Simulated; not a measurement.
Reactions of CH₄Cl₂Si, SMILES `C[SiH](Cl)Cl`.

Isolated molecules relaxed with PBE0-D4/def2-TZVP; ΔE leaves out vibrations. CBS: MP2 limit from def2 TZ/QZ plus the TZ coupled-cluster correction, frozen cores. This one scheme is used for every species. DFT in def2-TZVPP. No spin–orbit coupling; open shells (•) take unrestricted orbitals. def2 core potentials past Kr. For Sn outer-core shells are correlated without core-valence functions, which leaves a few kJ/mol of doubt a bond. Each species was taken in one conformer, which may not be the lowest.

```json
{"reaction": "`C[SiH](Cl)Cl` + `BN(C)CC` → `C[Si](C)(Cl)Cl` + `BNCC`", "r2SCAN-D4 (kJ/mol)": "-87", "ωB97M-V (kJ/mol)": "-87"}
{"reaction": "`C[SiH](Cl)Cl` + `BCBN` → `BC[SiH](C)Cl` + `NBCl`", "r2SCAN-D4 (kJ/mol)": "7", "ωB97M-V (kJ/mol)": "7"}
{"reaction": "`C[SiH](Cl)Cl` + `CC(C)[NH][AlH2]` → `C[SiH](Cl)[NH][AlH2]` + `CC(C)Cl`", "r2SCAN-D4 (kJ/mol)": "15", "ωB97M-V (kJ/mol)": "14"}
{"reaction": "`C[SiH](Cl)Cl` + `[CH3]`• → `[CH2][SiH](Cl)Cl`• + CH₄", "r2SCAN-D4 (kJ/mol)": "-13", "ωB97M-V (kJ/mol)": "-13"}
{"reaction": "`C[SiH](Cl)Cl` + `CSS` → `CSSC` + `Cl[SiH2]Cl`", "r2SCAN-D4 (kJ/mol)": "55", "ωB97M-V (kJ/mol)": "57"}
{"reaction": "`C[SiH](Cl)Cl` + `[BH2][SnH2][SiH3]` → `B[SiH](C)Cl` + `[SiH3][SnH2][Cl]`", "r2SCAN-D4 (kJ/mol)": "27", "ωB97M-V (kJ/mol)": "30"}
{"reaction": "`C[SiH](Cl)Cl` + `BS` → `BS[SiH](C)Cl` + HCl", "r2SCAN-D4 (kJ/mol)": "49", "ωB97M-V (kJ/mol)": "50"}
{"reaction": "`C[SiH](Cl)Cl` + `N=C=O` → `C[SiH](Cl)N=C=O` + HCl", "r2SCAN-D4 (kJ/mol)": "7", "ωB97M-V (kJ/mol)": "5"}
{"reaction": "`C[SiH](Cl)Cl` + `CCN[SiH2]Cl` → `C[SiH](Cl)N[SiH2]Cl` + `CCCl`", "r2SCAN-D4 (kJ/mol)": "21", "ωB97M-V (kJ/mol)": "21"}
{"reaction": "`C[SiH](Cl)Cl` + `NB[SiH2][SiH3]` → `C[Si](N)(Cl)Cl` + `B[SiH2][SiH3]`", "r2SCAN-D4 (kJ/mol)": "84", "ωB97M-V (kJ/mol)": "83"}
```

**Question.** Give the CCSD(T)/CBS values in the same order. (Estimate.)

**Answer.** Computed: -83, 7, 11, -12, 54, 29, 45, 2, 18, 81 kJ/mol.

Largest T1 diagnostic: 0.018, for `N=C=O`.

Wall-clock times of runs on species here (2 to 15 atoms): PBE0-D4/def2-TZVPP single point (30 runs), 0.2 to 12 s each on 2 to 4 threads, plus one NVIDIA H100 GPU for one of the runs; B97M-V/def2-TZVPP single point (26 runs), 0.7 to 25 s each on 2 to 4 threads; PBE0-D4/def2-TZVP relaxation (30 runs), 0.65 to 86 s each on 2 to 4 threads, plus one NVIDIA H100 GPU for one of the runs; PBE0-D4/def2-TZVP vibrational analysis (26 runs), 1.5 s to 17 min each on 2 to 4 threads. They ran on various AMD EPYC, Arm Neoverse and Intel Xeon processors (where recorded). Some hosts and some GPUs were shared, so the times are rough. The program was a development build.
